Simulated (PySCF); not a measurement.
PySCF input for Si(H)(Me)(OH)(OMe) (C2H8O2Si), SMILES C[SiH](O)OC, CAM-B3LYP/def2-TZVP. Coordinates come from a PBE-D3(BJ)/def2-SVP optimisation. The values are those of a single conformer.

```python
import numpy as np
from pyscf import gto, scf, dft, lo
from pyscf.data import radii
from pyscf.prop.polarizability import rks as pol

mol = gto.M(
    atom='''
    Si    0.25642273    0.34150007   -0.34018209
    C     1.97912892   -0.27117485   -0.68383355
    O     0.36271035    1.46960408    0.90409870
    O    -0.64330619   -1.00906671    0.09720257
    C    -2.02519125   -0.96428820    0.37613249
    H    -0.42474151    0.98625803   -1.52564830
    H     1.96580247   -1.07182910   -1.44941999
    H     2.62843380    0.55204934   -1.04203855
    H     2.42303922   -0.68521760    0.24376684
    H    -0.40143789    2.06263004    0.99819292
    H    -2.24692467   -0.39668784    1.31039847
    H    -2.40005154   -1.99966713    0.51530624
    H    -2.61289750   -0.50005749   -0.45221222
    ''',
    basis='def2-TZVP',
    charge=0,
    spin=0,
    max_memory=1600,
    verbose=4,
)
mf = dft.RKS(mol, xc='cam-b3lyp').density_fit(auxbasis='def2-universal-jkfit')
mf.grids.level = 3
mf.conv_tol = 1e-10
mf.max_cycle = 100
mf.kernel()
mf.analyze()

# [left out here: the lines that compute and print the populations, bond orders, multipoles, ESP charges and polarizability]
```

Program output:

```
PySCF version 2.14.0

[INPUT] verbose = 4
[INPUT] num. atoms = 13
[INPUT] num. electrons = 50
[INPUT] charge = 0
[INPUT] spin (= nelec alpha-beta = 2S) = 0
[INPUT] symmetry False subgroup None
[INPUT] Mole.unit = angstrom
[INPUT] Symbol           X                Y                Z      unit          X                Y                Z       unit  Magmom
[INPUT]  1 Si     0.256422730000   0.341500070000  -0.340182090000 AA    0.484568731813   0.645341603820  -0.642850982582 Bohr   0.0
[INPUT]  2 C      1.979128920000  -0.271174850000  -0.683833550000 AA    3.740011624006  -0.512446198370  -1.292258124289 Bohr   0.0
[INPUT]  3 O      0.362710350000   1.469604080000   0.904098700000 AA    0.685423224045   2.777149222743   1.708498932575 Bohr   0.0
[INPUT]  4 O     -0.643306190000  -1.009066710000   0.097202570000 AA   -1.215672513337  -1.906859723316   0.183686235904 Bohr   0.0
[INPUT]  5 C     -2.025191250000  -0.964288200000   0.376132490000 AA   -3.827056812366  -1.822240603150   0.710787392651 Bohr   0.0
[INPUT]  6 H     -0.424741510000   0.986258030000  -1.525648300000 AA   -0.802645127634   1.863757564853  -2.883057449408 Bohr   0.0
[INPUT]  7 H      1.965802470000  -1.071829100000  -1.449419990000 AA    3.714828283294  -2.025463451339  -2.739006820570 Bohr   0.0
[INPUT]  8 H      2.628433800000   0.552049340000  -1.042038550000 AA    4.967020018550   1.043222059847  -1.969167470739 Bohr   0.0
[INPUT]  9 H      2.423039220000  -0.685217600000   0.243766840000 AA    4.578880514880  -1.294873599732   0.460652565851 Bohr   0.0
[INPUT] 10 H     -0.401437890000   2.062630040000   0.998192920000 AA   -0.758607668123   3.897805871901   1.886311238280 Bohr   0.0
[INPUT] 11 H     -2.246924670000  -0.396687840000   1.310398470000 AA   -4.246072248829  -0.749631374545   2.476294222349 Bohr   0.0
[INPUT] 12 H     -2.400051540000  -1.999667130000   0.515306240000 AA   -4.535440095441  -3.778823215995   0.973787663879 Bohr   0.0
[INPUT] 13 H     -2.612897500000  -0.500057490000  -0.452212220000 AA   -4.937660666561  -0.944971702637  -0.854557245982 Bohr   0.0

nuclear repulsion = 250.47283277441
number of shells = 89
number of NR pGTOs = 311
number of NR cGTOs = 209
basis = def2-TZVP
ecp = {}


[settings echo left out]
init E= -521.241992909777
  HOMO = -0.357870437213004  LUMO = -0.00533250818704317  gap/eV = 9.59305
cycle= 1 E= -520.913685078291  delta_E= 0.328  |g|= 0.981  |ddm|= 2.48
  HOMO = -0.209852179125118  LUMO = 0.0612726146922245  gap/eV = 7.37768
cycle= 2 E= -520.782099484246  delta_E= 0.132  |g|= 1.33  |ddm|= 1.28
  HOMO = -0.353444008087777  LUMO = 0.0490430007293072  gap/eV = 10.95223
cycle= 3 E= -521.083708377095  delta_E= -0.302  |g|= 0.0641  |ddm|= 0.805
  HOMO = -0.349906678422582  LUMO = 0.0531319843357037  gap/eV = 10.96724
cycle= 4 E= -521.084350631612  delta_E= -0.000642  |g|= 0.0324  |ddm|= 0.0558
  HOMO = -0.35206716248573  LUMO = 0.0530338204945491  gap/eV = 11.02336
cycle= 5 E= -521.084582623356  delta_E= -0.000232  |g|= 0.00648  |ddm|= 0.0226
  HOMO = -0.351637476003928  LUMO = 0.0526652769622584  gap/eV = 11.00164
cycle= 6 E= -521.084589948658  delta_E= -7.33e-06  |g|= 0.00285  |ddm|= 0.00538
  HOMO = -0.351907352414314  LUMO = 0.052720423478707  gap/eV = 11.01048
cycle= 7 E= -521.084591248079  delta_E= -1.3e-06  |g|= 0.000748  |ddm|= 0.00187
  HOMO = -0.351843194941203  LUMO = 0.0527270798340688  gap/eV = 11.00892
cycle= 8 E= -521.084591357298  delta_E= -1.09e-07  |g|= 9.43e-05  |ddm|= 0.000622
  HOMO = -0.351844054670496  LUMO = 0.0527235779915958  gap/eV = 11.00885
cycle= 9 E= -521.084591359362  delta_E= -2.06e-09  |g|= 3.22e-05  |ddm|= 0.00012
  HOMO = -0.351845335420982  LUMO = 0.0527234749174946  gap/eV = 11.00888
cycle= 10 E= -521.084591359629  delta_E= -2.67e-10  |g|= 9.29e-06  |ddm|= 3.63e-05
  HOMO = -0.351844220870319  LUMO = 0.0527239541135985  gap/eV = 11.00886
cycle= 11 E= -521.084591359655  delta_E= -2.65e-11  |g|= 2.54e-06  |ddm|= 1.14e-05
  HOMO = -0.351844898886952  LUMO = 0.0527237315059736  gap/eV = 11.00887
Extra cycle  E= -521.084591359655  delta_E=    0  |g|= 2.58e-06  |ddm|= 3.69e-06
converged SCF energy = -521.084591359655
**** SCF Summaries ****
Total Energy =                        -521.084591359655064
Nuclear Repulsion Energy =             250.472832774409881
One-electron Energy =                -1214.790947441010758
Two-electron Energy =                  443.233523306945813
Two-electron Coulomb Energy =          495.168633388969624
DFT Exchange-Correlation Energy =      -51.935110082023826
HOMO-LUMO gap [eV] =                    11.008873173204611
**** MO energy ****
MO #1   energy= -66.2113896706089  occ= 2
MO #2   energy= -19.2001483642177  occ= 2
MO #3   energy= -19.1934272793925  occ= 2
MO #4   energy= -10.2982645044338  occ= 2
MO #5   energy= -10.2293152627093  occ= 2
MO #6   energy= -5.36762375060846  occ= 2
MO #7   energy= -3.72730945017271  occ= 2
MO #8   energy= -3.72663404386856  occ= 2
MO #9   energy= -3.72503163982343  occ= 2
[...]
pop of  1 C 2py           1.14425
pop of  1 C 2pz           1.14137
pop of  1 C 3px           0.00145
pop of  1 C 3py           0.00213
pop of  1 C 3pz           0.00182
pop of  1 C 4px           0.00066
pop of  1 C 4py           0.00029
pop of  1 C 4pz           0.00026
pop of  1 C 3dxy          0.00120
pop of  1 C 3dyz          0.00128
pop of  1 C 3dz^2         0.00126
pop of  1 C 3dxz          0.00045
pop of  1 C 3dx2-y2       0.00133
pop of  1 C 4dxy          0.00045
pop of  1 C 4dyz          0.00032
pop of  1 C 4dz^2         0.00011
pop of  1 C 4dxz          0.00047
pop of  1 C 4dx2-y2       0.00024
pop of  1 C 4f-3          0.00038
pop of  1 C 4f-2          0.00045
pop of  1 C 4f-1          0.00065
pop of  1 C 4f+0          0.00012
pop of  1 C 4f+1          0.00025
pop of  1 C 4f+2          0.00034
pop of  1 C 4f+3          0.00031
pop of  2 O 1s            1.99995
pop of  2 O 2s            1.64422
pop of  2 O 3s            0.00331
pop of  2 O 4s            0.00108
pop of  2 O 5s            0.00011
pop of  2 O 2px           1.65135
pop of  2 O 2py           1.64130
pop of  2 O 2pz           1.78693
pop of  2 O 3px           0.00394
pop of  2 O 3py           0.00490
pop of  2 O 3pz           0.00539
pop of  2 O 4px           0.00034
pop of  2 O 4py           0.00070
pop of  2 O 4pz           0.00088
pop of  2 O 3dxy          0.00284
pop of  2 O 3dyz          0.00285
pop of  2 O 3dz^2         0.00269
pop of  2 O 3dxz          0.00193
pop of  2 O 3dx2-y2       0.00163
pop of  2 O 4dxy          0.00015
pop of  2 O 4dyz          0.00046
pop of  2 O 4dz^2         0.00027
pop of  2 O 4dxz          0.00022
pop of  2 O 4dx2-y2       0.00016
pop of  2 O 4f-3          0.00028
pop of  2 O 4f-2          0.00014
pop of  2 O 4f-1          0.00030
pop of  2 O 4f+0          0.00006
pop of  2 O 4f+1          0.00007
pop of  2 O 4f+2          0.00013
pop of  2 O 4f+3          0.00011
pop of  3 O 1s            1.99995
pop of  3 O 2s            1.61673
pop of  3 O 3s            0.00357
pop of  3 O 4s            0.00094
pop of  3 O 5s            0.00011
pop of  3 O 2px           1.39007
pop of  3 O 2py           1.75586
pop of  3 O 2pz           1.82966
pop of  3 O 3px           0.00319
pop of  3 O 3py           0.00476
pop of  3 O 3pz           0.00642
pop of  3 O 4px           0.00039
pop of  3 O 4py           0.00143
pop of  3 O 4pz           0.00038
pop of  3 O 3dxy          0.00210
pop of  3 O 3dyz          0.00200
pop of  3 O 3dz^2         0.00198
pop of  3 O 3dxz          0.00046
pop of  3 O 3dx2-y2       0.00305
pop of  3 O 4dxy          0.00025
pop of  3 O 4dyz          0.00027
pop of  3 O 4dz^2         0.00027
pop of  3 O 4dxz          0.00009
pop of  3 O 4dx2-y2       0.00024
pop of  3 O 4f-3          0.00009
pop of  3 O 4f-2          0.00012
pop of  3 O 4f-1          0.00010
pop of  3 O 4f+0          0.00016
pop of  3 O 4f+1          0.00019
pop of  3 O 4f+2          0.00009
pop of  3 O 4f+3          0.00028
pop of  4 C 1s            1.99989
pop of  4 C 2s            1.01000
pop of  4 C 3s            0.00309
pop of  4 C 4s            0.00106
pop of  4 C 5s            0.00009
pop of  4 C 2px           0.79992
pop of  4 C 2py           1.14483
pop of  4 C 2pz           1.11384
pop of  4 C 3px           0.00614
pop of  4 C 3py           0.00293
pop of  4 C 3pz           0.00339
pop of  4 C 4px           0.00066
pop of  4 C 4py           0.00043
pop of  4 C 4pz           0.00024
pop of  4 C 3dxy          0.00276
pop of  4 C 3dyz          0.00153
pop of  4 C 3dz^2         0.00148
pop of  4 C 3dxz          0.00301
pop of  4 C 3dx2-y2       0.00210
pop of  4 C 4dxy          0.00020
pop of  4 C 4dyz          0.00018
pop of  4 C 4dz^2         0.00013
pop of  4 C 4dxz          0.00003
pop of  4 C 4dx2-y2       0.00022
pop of  4 C 4f-3          0.00010
pop of  4 C 4f-2          0.00009
pop of  4 C 4f-1          0.00077
pop of  4 C 4f+0          0.00007
pop of  4 C 4f+1          0.00037
pop of  4 C 4f+2          0.00026
pop of  4 C 4f+3          0.00055
pop of  5 H 1s            1.14971
pop of  5 H 2s            0.00272
pop of  5 H 3s            0.00152
pop of  5 H 2px           0.00114
pop of  5 H 2py           0.00099
pop of  5 H 2pz           0.00284
pop of  6 H 1s            0.86257
pop of  6 H 2s            0.00331
pop of  6 H 3s            0.00208
pop of  6 H 2px           0.00007
pop of  6 H 2py           0.00039
pop of  6 H 2pz           0.00031
pop of  7 H 1s            0.86472
pop of  7 H 2s            0.00320
pop of  7 H 3s            0.00206
pop of  7 H 2px           0.00034
pop of  7 H 2py           0.00036
pop of  7 H 2pz           0.00007
pop of  8 H 1s            0.85908
pop of  8 H 2s            0.00386
pop of  8 H 3s            0.00217
pop of  8 H 2px           0.00019
pop of  8 H 2py           0.00011
pop of  8 H 2pz           0.00043
pop of  9 H 1s            0.63823
pop of  9 H 2s            0.00637
pop of  9 H 3s            0.00546
pop of  9 H 2px           0.00114
pop of  9 H 2py           0.00127
pop of  9 H 2pz           0.00139
pop of  10 H 1s           0.89800
pop of  10 H 2s           0.00396
pop of  10 H 3s           0.00231
pop of  10 H 2px          0.00016
pop of  10 H 2py          0.00027
pop of  10 H 2pz          0.00076
pop of  11 H 1s           0.87382
pop of  11 H 2s           0.00434
pop of  11 H 3s           0.00243
pop of  11 H 2px          0.00014
pop of  11 H 2py          0.00078
pop of  11 H 2pz          0.00007
pop of  12 H 1s           0.90020
pop of  12 H 2s           0.00376
pop of  12 H 3s           0.00229
pop of  12 H 2px          0.00034
pop of  12 H 2py          0.00020
pop of  12 H 2pz          0.00063
 [note: PySCF takes these on meta-Lowdin orbitals]
 ** Mulliken atomic charges  **
charge of    0Si =      1.20400
charge of    1C =     -0.60719
charge of    2O =     -0.75867
charge of    3O =     -0.62520
charge of    4C =     -0.10038
charge of    5H =     -0.15891
charge of    6H =      0.13127
charge of    7H =      0.12925
charge of    8H =      0.13416
charge of    9H =      0.34614
charge of   10H =      0.09455
charge of   11H =      0.11841
charge of   12H =      0.09257
Dipole moment(X, Y, Z, Debye): -1.45465,  0.74416, -0.42871
Mulliken charges [ 0.6054 -0.4708 -0.5388 -0.3733 -0.1976 -0.089   0.1318  0.1283  0.1395
  0.3151  0.1095  0.1284  0.1115] spin [0. 0. 0. 0. 0. 0. 0. 0. 0. 0. 0. 0. 0.]
lowdin charges [ 0.0662 -0.4406 -0.1437  0.0449 -0.3795 -0.0509  0.1342  0.1327  0.1382
  0.1799  0.1031  0.1123  0.1032] spin [0. 0. 0. 0. 0. 0. 0. 0. 0. 0. 0. 0. 0.]
meta_lowdin charges [ 1.204  -0.6072 -0.7587 -0.6252 -0.1004 -0.1589  0.1313  0.1292  0.1342
  0.3461  0.0946  0.1184  0.0926] spin [0. 0. 0. 0. 0. 0. 0. 0. 0. 0. 0. 0. 0.]
IAO charges [ 1.3501 -0.7415 -0.8022 -0.6565 -0.1778 -0.1955  0.1585  0.1562  0.162
  0.3621  0.12    0.1472  0.1174] spin [0. 0. 0. 0. 0. 0. 0. 0. 0. 0. 0. 0. 0.]
bond order Si1-C2: Mayer 1.018, Wiberg (Lowdin) 1.210
bond order Si1-O3: Mayer 1.161, Wiberg (Lowdin) 1.623
bond order Si1-O4: Mayer 1.121, Wiberg (Lowdin) 1.489
bond order Si1-C5: Mayer 0.024, Wiberg (Lowdin) 0.195
bond order O4-C5: Mayer 0.956, Wiberg (Lowdin) 1.542
bond order Si1-H6: Mayer 0.934, Wiberg (Lowdin) 0.897
bond order C2-H7: Mayer 0.950, Wiberg (Lowdin) 0.900
bond order C2-H8: Mayer 0.951, Wiberg (Lowdin) 0.901
bond order C2-H9: Mayer 0.947, Wiberg (Lowdin) 0.896
bond order Si1-H10: Mayer 0.028, Wiberg (Lowdin) 0.105
bond order O3-H10: Mayer 0.886, Wiberg (Lowdin) 1.021
bond order C5-H11: Mayer 0.970, Wiberg (Lowdin) 0.941
bond order C5-H12: Mayer 0.975, Wiberg (Lowdin) 0.941
bond order C5-H13: Mayer 0.972, Wiberg (Lowdin) 0.938
dipole / D [-1.4547  0.7442 -0.4287] traceless quadrupole (Buckingham) / D A [[ 4.0261 -2.8975 -4.2888]
 [-2.8975 -0.6394  0.3092]
 [-4.2888  0.3092 -3.3867]]
ESP charges [ 0.9586 -0.8916 -0.6888 -0.3544 -0.2778 -0.1865  0.2098  0.2254  0.2508
  0.3965  0.1143  0.1453  0.0982]
Isotropic polarizability 56.5847427936
Polarizability anisotropy 10.1735890878
 [note: both in bohr^3; PySCF takes this anisotropy from the diagonal elements only, so it depends on the orientation; with the off-diagonal elements (xy 1.06, xz -2.86, yz 0.13) the true anisotropy is larger]
```

The run converged.

Cost: very roughly 90 core-seconds.
